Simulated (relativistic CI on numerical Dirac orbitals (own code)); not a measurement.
## Es98+: computed level list

Calculated at this level of theory: Dirac equation for one electron, model QED (radiative potential, 1s self-energy scaled to tabulated hydrogen-like ionisation energies) (own radial code, finite nucleus).

Configuration list: 1s, 2s, 2p, 3s, 3p, 3d, 4s, 4p, 4d, 4f, 5s, 5p, 5d, 5f, 5g, 6s, 6p, 6d. Levels of other configurations are missing.

The lowest level is 1s 2S_1/2, with 100 % of that term; Hund's rules for 1s give 2S with J = 1/2, in agreement.

| No. | Configuration | Term | J | E (eV) | % | Landé g | Lifetime (s) |
| --- | --- | --- | --- | --- | --- | --- | --- |
| 1 | 1s | 2S | 1/2 | 0 | 100 | 1.594 |  |
| 2 | 2p | 2P° | 1/2 | 115888 | 100 | 0.559 | 1.57e-17 |
| 3 | 2s | 2S | 1/2 | 116010 | 100 | 1.895 |  |
| 4 | 2p | 2P° | 3/2 | 122441 | 100 | 1.262 | 1.93e-17 |
| 5 | 3p | 2P° | 1/2 | 139466 | 100 | 0.620 | 5.93e-17 |
| 6 | 3s | 2S | 1/2 | 139502 | 100 | 1.957 | 5.77e-16 |
| 7 | 3d | 2D | 3/2 | 141417 | 100 | 0.767 | 1.26e-16 |
| 8 | 3p | 2P° | 3/2 | 141422 | 100 | 1.302 | 6.04e-17 |
| 9 | 3d | 2D | 5/2 | 141891 | 100 | 1.170 | 1.54e-16 |
| 10 | 4p | 2P° | 1/2 | 147418 | 100 | 0.641 | 1.46e-16 |
| 11 | 4s | 2S | 1/2 | 147432 | 100 | 1.977 | 9.31e-16 |
| 12 | 4d | 2D | 3/2 | 148228 | 100 | 0.781 | 2.82e-16 |
| 13 | 4p | 2P° | 3/2 | 148230 | 100 | 1.316 | 1.39e-16 |
| 14 | 4f | 2F° | 5/2 | 148429 | 100 | 0.840 | 6.82e-16 |
| 15 | 4d | 2D | 5/2 | 148430 | 100 | 1.183 | 3.49e-16 |
| 16 | 4f | 2F° | 7/2 | 148524 | 100 | 1.126 | 7.28e-16 |
| 17 | 5p | 2P° | 1/2 | 150976 | 100 | 0.650 | 2.91e-16 |
| 18 | 5s | 2S | 1/2 | 150984 | 100 | 1.987 | 1.56e-15 |
| 19 | 5d | 2D | 3/2 | 151385 | 100 | 0.788 | 5.35e-16 |
| 20 | 5p | 2P° | 3/2 | 151386 | 100 | 1.323 | 2.67e-16 |
| 21 | 5f | 2F° | 5/2 | 151488 | 100 | 0.846 | 1.29e-15 |
| 22 | 5d | 2D | 5/2 | 151488 | 100 | 1.190 | 6.64e-16 |
| 23 | 5g | 2G | 7/2 | 151537 | 100 | 0.878 | 2.32e-15 |
| 24 | 5f | 2F° | 7/2 | 151537 | 100 | 1.132 | 1.39e-15 |
| 25 | 5g | 2G | 9/2 | 151565 | 100 | 1.101 | 2.39e-15 |
| 26 | 6p | 2P° | 1/2 | 152861 | 100 | 0.655 | 5.11e-16 |
| 27 | 6s | 2S | 1/2 | 152865 | 100 | 1.992 | 2.48e-15 |
| 28 | 6d | 2D | 3/2 | 153094 | 100 | 0.792 | 9.09e-16 |
| 29 | 6p | 2P° | 3/2 | 153095 | 100 | 1.326 | 4.58e-16 |
| 30 | 6d | 2D | 5/2 | 153154 | 100 | 1.193 | 1.13e-15 |

Energies count from the lowest computed level; ° marks odd parity; lifetimes are radiative, by E1, M1, E2, M2 decay to levels of this space only; some are left blank where a channel outside the calculation adds to the decay or the decay crosses a small, uncertain gap.

Cost: a run of the calculation behind this took 1.5 s of wall time on one thread (processor not recorded).
